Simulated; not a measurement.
One elementary step

Start structure (CH6F2Si, singlet), relaxed at PBE0-D4/def2-TZVP:

```xyz
10
angstrom
Si -0.7208 -0.7542 -0.0672
C 0.5060 -0.1304 1.1532
F 0.0016 -1.0539 -1.4537
F -1.3294 -2.1348 0.4373
H -1.8496 0.1584 -0.3390
H 0.5096 2.2989 -1.8360
H 0.5979 1.6134 -2.1189
H 0.0280 0.0513 2.1188
H 1.3097 -0.8560 1.2988
H 0.9472 0.8073 0.8070
```

The step: CH₄F₂Si ([CH3][SiH]([F])[F]) + H₂ → SiH₂F₂ ([F][SiH2][F]) + CH₄; bonds formed: Si1–H7, C2–H6; bonds broken: Si1–C2, H6–H7. Program: an electronic-structure code. Basis: def2-TZVPP and def2-QZVPP. Cores are frozen in the correlated methods. Extrapolation: Hartree–Fock as exp(−7.88 √X), correlation as X^−2.97. Energies below are by CCSD(T) at an estimated basis limit (MP2 extrapolated from triple and quadruple zeta, plus CCSD(T) − MP2 in triple zeta).

(1) What are the electronic barrier and the energy of the step, from the start structure to the end structure? (An estimate is asked for; the value comes from the calculation.)

T1 diagnostic: at most 0.012.

Answers

(1) Computed: Barrier 68.71 kcal/mol; step energy -3.00 kcal/mol (downhill); reverse barrier, their difference, 71.71 kcal/mol. Barrier and step energy count from the start structure, the reverse barrier from the end structure.

The saddle point: One imaginary mode of 1325i cm⁻¹.
```json
{"pair": "Si1–H7", "start (Å)": "3.40", "saddle (Å)": "1.65", "end (Å)": "1.47"}
{"pair": "C2–H6", "start (Å)": "3.85", "saddle (Å)": "1.35", "end (Å)": "1.09"}
{"pair": "Si1–C2", "start (Å)": "1.84", "saddle (Å)": "2.13", "end (Å)": "3.70"}
{"pair": "H6–H7", "start (Å)": "0.75", "saddle (Å)": "1.16", "end (Å)": "2.94"}
```

Zero-point energy (harmonic, PBE0-D4): ZPE is 39.44 kcal/mol at the start and 41.81 kcal/mol at the saddle, so the barrier goes from 68.71 to 71.08 kcal/mol.

Labels in which every atom is bracketed show which atoms are joined, not bond orders.

For scale, one of the runs: CCSD(T)/def2-TZVPP, 219 basis functions, launched by `dft run in.yaml --threads 4 --pin off --events-out ev --progress --plain --max-ram 9574MiB`. The run took 82 s on 4 CPU threads of an Arm Neoverse V1 (shared host), with 3.4 GiB of host memory at its peak.
